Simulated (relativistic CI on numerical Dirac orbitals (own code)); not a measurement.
What each ingredient does to the levels of Rg32+

Base calculation: Dirac-Coulomb-Breit CI, separate exchange-only KLI orbitals for each configuration, QED by a radiative potential, unscaled Slater integrals.

Configurations in the expansion (outside the closed core [Kr] 4d10 4f14): 5s²5p⁶5d¹⁰5f, 5s²5p⁶5d¹⁰6s, 5s²5p⁶5d¹⁰6p, 5s²5p⁶5d¹⁰5g, 5s²5p⁶5d⁹5f², 5s²5p⁶5d⁹5f6s, 5s²5p⁶5d¹⁰6d, 5s²5p⁶5d⁹5f5g, 5s²5p⁵5d¹⁰5f², 5s²5p⁶5d¹⁰7s, 5s²5p⁶5d¹⁰6f, 5s²5p⁶5d⁹5f6p, 5s²5p⁶5d¹⁰7p, 5s²5p⁵5d¹⁰5f5g, 5s²5p⁶5d¹⁰6g, 5s5p⁶5d¹⁰5f², 5s²5p⁶5d¹⁰7d, 5s²5p⁵5d¹⁰5f6s, 5s²5p⁶5d¹⁰8s. Double excitations out of closed p, d and f shells are left out; levels of such configurations are missing from the list, as are those of other unlisted configurations, and high levels can miss mixing partners.

The lowest level and the first level of each name with at least 55 % of one term (blank where a level has no safe partner in the second run):

```csv
Level,Base (cm⁻¹),Shift (cm⁻¹)
5s²5p⁶5d¹⁰5f ²F°5/2,0,0
5s²5p⁶5d¹⁰5f ²F°7/2,68225,-93
5s²5p⁶5d¹⁰6s ²S1/2,187051,+1733
5s²5p⁶5d¹⁰6p ²P°1/2,601349,-2075
5s²5p⁶5d¹⁰6p ²P°3/2,1290711,-2000
5s²5p⁶5d⁹5f² ⁴F3/2,1557742,-12363
5s²5p⁶5d⁹5f² ⁴P1/2,1622147,-11859
5s²5p⁶5d⁹5f² ⁴K15/2,1639912,-9692
5s²5p⁶5d⁹5f² ²L17/2,1659469,-9221
5s²5p⁶5d⁹5f² ²D3/2,1669692,-12080
5s²5p⁶5d⁹5f² ⁴K17/2,1708224,-9239
5s²5p⁶5d⁹5f6s ⁴P°1/2,1742942,-13014
5s²5p⁶5d⁹5f² ²K15/2,1748238,-10901
5s²5p⁶5d⁹5f6s ⁴P°3/2,1763825,-13004
```

At this charge transitions that keep the count of f electrons are usually good to a few per cent. Terms inside the open d or f shell come out 10 to 20 % too wide with unscaled integrals. Levels that differ in their count of f electrons can be misplaced by several ten thousand cm⁻¹, since the correlation energy of f electrons is missing or only estimated; rates across such gaps can be off by orders of magnitude.

(1) One thing was changed in a second run, which moved the levels as shown. Which?
A. P86 correlation estimate
B. Breit term removed
C. QED terms removed
D. configuration mixing switched off

Results:

(1) D. Configuration mixing switched off. Without mixing, levels that were pushed by configurations of the same parity and J return to their single-configuration places.

LS names give the leading component of a level, which can be under half, so a name can repeat, a term be missing and a line seem to break the LS rules.

Of two timed runs behind this, the shorter took 1.9 s of wall time and the longer 2 s, on one thread of Arm Neoverse V2. The hosts were shared, so the times are rough.
